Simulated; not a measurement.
Cm2+, 94 electrons, occupied as [Rn] 5f8.

Calculated with a radial shooting solver on a logarithmic mesh with Libxc functionals: scalar-relativistic Kohn-Sham, PBE, spin-polarised, spherical densities, finite nucleus; open shells are filled with parallel spins first (spin-orbit coupling, left out, can overturn this in heavy ions); Fermi nuclear charge, rms radius 5.8153 fm.

Energy parts (eV):
| part | energy |
|---|---|
| total | -848964.42 |
| kinetic | 1015854.65 |
| electron-nucleus | -2163890.49 |
| Hartree | 312945.00 |
| exchange-correlation | -13873.59 |

Orbitals (lengths in bohr, moments of r in powers of bohr; <r^-3> diverges for s and p1/2):
orbital,occ.,eigenvalue (eV),<r^-3>
1s down,1,-128711.2,-
1s up,1,-128711.2,-
2s up,1,-24478.22,-
2s down,1,-24478.20,-
2p up,3,-20034.45,57040
2p down,3,-20034.43,57040
3s up,1,-6274.582,-
3s down,1,-6273.912,-
3p up,3,-5052.963,14070
3p down,3,-5052.257,14070
3d up,5,-4058.668,1502
3d down,5,-4058.116,1502
4s up,1,-1647.372,-
4s down,1,-1646.945,-
4p up,3,-1248.787,3785
4p down,3,-1248.436,3784
4d up,5,-870.6652,371.4
4d down,5,-870.2748,371.3
4f up,7,-478.8002,84.53
4f down,7,-478.1652,84.52
5s up,1,-382.6817,-
5s down,1,-380.5749,-
5p up,3,-257.1893,934.7
5p down,3,-254.4292,943.1
5d up,5,-131.2473,75.86
5d down,5,-127.9002,76.70
6s up,1,-67.6105,-
6s down,1,-64.3706,-
6p up,3,-38.0932,145.0
6p down,3,-35.6996,136.8
5f up,7,-18.0987,8.145
5f down,1,-14.8086,7.829

The highest occupied level is 5f down at -14.809 eV. Spin moment in Bohr magnetons: 6. The density falls to 0.001 e/bohr^3 at r = 3.65 bohr.

The calculation behind this took 0.33 s of wall time on one thread (processor not recorded).
